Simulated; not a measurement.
4 gas-phase steps of group 13 species, written in SMILES but for small gases and atoms, in each of which the number of molecules changes (small partners taken up: H2O; given off: none). Reaction energies in kJ/mol, right side less left side, on B3LYP-D3(BJ)/def2-TZVP stationary points reached from drawn starts (curvature not checked).

```json
[
 {"row": "1", "step": "[CH3][Al]([CH3])[NH2] + H2O → N.[CH3][Al]([CH3])[OH]", "B3LYP/def2-TZVPPD": "-132.2", "wB97M-V/def2-TZVPPD": "-147.2"},
 {"row": "2", "step": "H2O + BOB → BO.BO", "B3LYP/def2-TZVPPD": "-28.3", "wB97M-V/def2-TZVPPD": "-38.9"},
 {"row": "3", "step": "H2O + B[O][SnH3] → B[O][SnH3].O", "B3LYP/def2-TZVPPD": "-19.5", "wB97M-V/def2-TZVPPD": "-28.8"},
 {"row": "4", "step": "H2O + B[O][GeH3] → B[O][GeH3].O", "B3LYP/def2-TZVPPD": "-15.9", "wB97M-V/def2-TZVPPD": "?"}
]
```

A dot in a SMILES joins the parts of one complex, computed together as a single species, not as separate molecules. No zero-point or thermal terms; no spin–orbit coupling. One arrangement of each flexible species, with no search for the lowest. No counterpoise correction.

The values were computed with an electronic-structure code (Gaussian orbitals). Each number belongs to the level named beside it. Elements past Kr take the def2 small-core potentials, without spin–orbit coupling.

The rows were drawn at random from the listed steps of this kind that kept their bonds on relaxing, hold no state known to be excited and show no strong spin contamination (nor T1 past 0.05 where coupled cluster ran); restricted singlets weren't searched for lower solutions, and sets that span under 5 kcal/mol aren't shown. They stand in the order of the third column.

Question: Fit a straight line y = a + b·x through the complete rows, with x the B3LYP/def2-TZVPPD and y the wB97M-V/def2-TZVPPD value, and use it for row 4. How does it compare with the computed value?

Answer: Means over the 3 complete rows: x -60.00, y -71.63. Σ(x − x̄)(y − ȳ) = 8228.31 and Σ(x − x̄)² = 7857.98, so b = 1.047 and a = -71.63 − 1.047 × (-60.00) = -8.81 kJ/mol. The residuals have rms 0.36 and median size 0.43 kJ/mol; without the fit y − x has mean -11.63 and median -10.60 kJ/mol. For row 4 the line gives -8.81 + 1.047 × (-15.9) = -25.5 kJ/mol, an extrapolation past the fitted range. The computed wB97M-V/def2-TZVPPD value is -22.3 kJ/mol, 3.2 kJ/mol above the line. Taking y = x would miss by 6.4 kJ/mol, so here the line does better. wB97M-V/def2-TZVPPD is a functional with errors of its own, not an exact or measured value.

The program is an electronic-structure code.
